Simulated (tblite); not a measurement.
Compound: C3H10O3Si2.
Atom-mapped SMILES: `[SiH3:1][O:2][SiH:3]1[O:4][CH2:5][CH2:6][CH2:7][O:8]1` (hydrogens: H9, H10, H11 on Si1; H12 on Si3; H13, H14 on C5; H15, H16 on C6; H17, H18 on C7)

Computed geometry: GFN2-xTB, gas phase.

(1) Give the optimised bond lengths and angles.

## Answers

(1) 
| bond | length (bohr) |
| --- | --- |
| Si1–O2 | 3.064 |
| O2–Si3 | 3.030 |
| Si3–O4, Si3–O8 | 3.073 |
| O4–C5, C7–O8 | 2.652 |
| C5–C6, C6–C7 | 2.880 |
| Si1–H9, Si1–H10, Si1–H11 | 2.763 |
| Si3–H12 | 2.745 |
| C5–H13, C7–H17 | 2.074 |
| C5–H14, C7–H18 | 2.072 |
| C6–H15 | 2.060 |
| C6–H16 | 2.062 |

Bonds in one row agree within 0.02 bohr and their mean is given. A selection of angles:
| angle | degrees |
| --- | --- |
| O2–Si1–H9 | 108.5 |
| O2–Si1–H10 | 109.8 |
| O2–Si1–H11 | 102.8 |
| H9–Si1–H10 | 110.6 |
| H9–Si1–H11 | 112.5 |
| Si1–O2–Si3 | 151.8 |
| O2–Si3–O4 | 110.2 |
| O2–Si3–O8 | 110.9 |
| O2–Si3–H12 | 105.0 |
| O4–Si3–O8 | 108.2 |
| O4–Si3–H12 | 111.2 |
| Si3–O4–C5 | 121.6 |
| O4–C5–C6 | 112.9 |
| O4–C5–H13 | 108.4 |
| O4–C5–H14 | 107.2 |
| C6–C5–H13 | 109.7 |
| C6–C5–H14 | 110.2 |
| H13–C5–H14 | 108.4 |
| C5–C6–C7 | 110.9 |
| C5–C6–H15 | 109.7 |
| C5–C6–H16 | 108.7 |
| H15–C6–H16 | 109.2 |

Torsions: Si1–O2–Si3–O4 70° (synclinal); O2–Si3–O4–C5 -142° (anticlinal); Si3–O4–C5–C6 -16° (synperiplanar); O4–C5–C6–C7 58° (synclinal); C5–C6–C7–O8 -59° (synclinal); C6–C7–O8–Si3 18° (synperiplanar); O2–Si3–O8–C7 141° (anticlinal). The mirror-image conformer, all signs reversed, is as good.

Si3 (oxygen-bound silicon) is distorted tetrahedral (angles from 105.0° to 111.2°). The O–Si distances run from 1.604 Å (O2–Si3, drawn single) to 1.626 Å (Si3–O8, drawn single), a spread of 0.022 Å. Of the pairs four or more bonds apart, Si3···H16 is among the closest relative to their van der Waals radii: 2.90 Å, 88 % of the sum of Bondi's values. The 6-membered ring Si3–O4–C5–C6–C7–O8 has internal angles of 108.2° to 121.6° (sum 688°, against 720° for a flat polygon); it is puckered, 0.24 Å rms from its mean plane, widest ring torsion 59°. Si1 (oxygen-bound silicon) is distorted tetrahedral (angles from 102.8° to 112.5°).

Its lowest GFN2-xTB frequency is 14i cm⁻¹, too small to tell a flat minimum from a shallow saddle. One conformer, not necessarily the lowest.

Time: 1.6 s. Hardware: one thread, Arm Neoverse N1 (aarch64), shared host with 64 logical CPUs at a one-minute load of 57. That covers the optimisation of the geometry.
